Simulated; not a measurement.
The radium ion Ra40+, 48 electrons, occupied as [Kr] 4d10 4f2 (the NIST ground configuration).

Calculated with a radial shooting solver on a logarithmic mesh with Libxc functionals: Dirac Kohn-Sham, PBE, spin-unpolarised, spherical densities, point nucleus; open shells are shared between the two j in proportion to 2j + 1.

Energy parts (hartree):
| part | energy |
|---|---|
| total | -24101.4704 |
| kinetic | 29092.6212 |
| electron-nucleus | -58717.4634 |
| Hartree | 5896.9015 |
| exchange-correlation | -373.5297 |

Orbitals (lengths in bohr, moments of r in powers of bohr; r(90%) holds 90 % of the orbital's charge):
| orbital | occ. | eigenvalue (hartree) | r(90%) | <r^4> | small-component weight |
|---|---|---|---|---|---|
| 1s1/2 | 2 | -3883.964 | 0.0268 | 2.468e-07 | 1.15e-01 |
| 2s1/2 | 2 | -762.9777 | 0.0953 | 0.00003427 | 2.69e-02 |
| 2p1/2 | 2 | -736.7201 | 0.0829 | 0.00001988 | 2.70e-02 |
| 2p3/2 | 4 | -623.6703 | 0.0957 | 0.00003509 | 2.32e-02 |
| 3s1/2 | 2 | -234.6357 | 0.230 | 0.001194 | 9.25e-03 |
| 3p1/2 | 2 | -222.8849 | 0.222 | 0.001020 | 9.19e-03 |
| 3p3/2 | 4 | -196.8356 | 0.246 | 0.001528 | 8.11e-03 |
| 3d3/2 | 4 | -178.1599 | 0.220 | 0.0009735 | 7.96e-03 |
| 3d5/2 | 6 | -172.7580 | 0.227 | 0.001094 | 7.69e-03 |
| 4s1/2 | 2 | -97.75958 | 0.463 | 0.02008 | 3.72e-03 |
| 4p1/2 | 2 | -92.54351 | 0.464 | 0.01996 | 3.63e-03 |
| 4p3/2 | 4 | -84.80334 | 0.502 | 0.02744 | 3.27e-03 |
| 4d3/2 | 4 | -76.56294 | 0.498 | 0.02613 | 3.10e-03 |
| 4d5/2 | 6 | -75.00680 | 0.509 | 0.02841 | 3.01e-03 |
| 4f5/2 | 0.857143 | -64.90486 | 0.481 | 0.02192 | 2.73e-03 |
| 4f7/2 | 1.14286 | -64.45227 | 0.485 | 0.02271 | 2.69e-03 |
| 5s1/2 | 0 | -52.65659 | 0.810 | 0.1934 | 1.79e-03 |
| 5p1/2 | 0 | -50.24615 | 0.822 | 0.2038 | 1.74e-03 |
| 5p3/2 | 0 | -47.24333 | 0.872 | 0.2593 | 1.61e-03 |

The highest occupied level is 4f7/2 at -1753.8 eV. The density falls to 0.001 e/bohr^3 at r = 0.99 bohr.

Cost: the calculation behind this needed 0.15 s of wall time on one thread (processor not recorded).
